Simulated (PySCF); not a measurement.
# Bonding in Sb(SiH3)3

Sb(SiH3)3.
Structure used (PBE0-D3(BJ)/def2-SVP), in Å, numbered top down from 1:
```xyz
13
H9SbSi3 angstrom
Sb     0.0502   -0.0032    1.5609
Si     2.1146   -0.0137    0.0166
H      1.7269   -0.0108   -1.4279
H      2.9339   -1.2320    0.2986
H      2.9409    1.1993    0.3013
Si    -1.0327    1.8284    0.1051
H     -0.9489    1.5015   -1.3523
H     -0.3314    3.1252    0.3529
H     -2.4702    1.9746    0.4885
Si    -1.0675   -1.8287    0.1234
H     -0.8497   -1.5937   -1.3378
H     -2.5365   -1.8379    0.4009
H     -0.4990   -3.1610    0.4919
```

Bond orders from the PBE0/pcSseg-1 (def2-TZVP on Sb) density (PySCF). Isolated species at its PBE0-D3(BJ)/def2-SVP geometry, gas phase. Atoms past krypton carry effective core potentials; spin–orbit coupling is left out.

(1) Give the Mayer order of every bond, beside its length.

(2) Sum the orders of all bonds at each heavy atom with more than one neighbour.

## Answers

(1) 
```tsv
bond	length (Å)	Mayer order
Sb1–Si2	2.578	0.932
Sb1–Si6	2.578	0.932
Sb1–Si10	2.578	0.932
Si2–H3	1.496	0.921
Si2–H4	1.495	0.933
Si2–H5	1.495	0.933
Si6–H7	1.496	0.921
Si6–H8	1.495	0.932
Si6–H9	1.495	0.933
Si10–H11	1.496	0.921
Si10–H12	1.495	0.932
Si10–H13	1.495	0.933
```

(2) Sb1 2.796, Si2 3.719, Si6 3.718, Si10 3.718. Orders between atoms that aren't bonded are not in these sums.

For a closed shell the Mayer order of atoms A and B is Σ (PS)μν (PS)νμ over the basis functions μ on A and ν on B, with P the density and S the overlap matrix.

The run behind these numbers computed NMR shieldings as well. Hardware: Arm Neoverse V1, one thread, no GPU, shared host with 32 logical CPUs at a one-minute load of 30. Cost: 29 s of wall time (grids of density and orbitals included), 0.97 GiB resident at most.
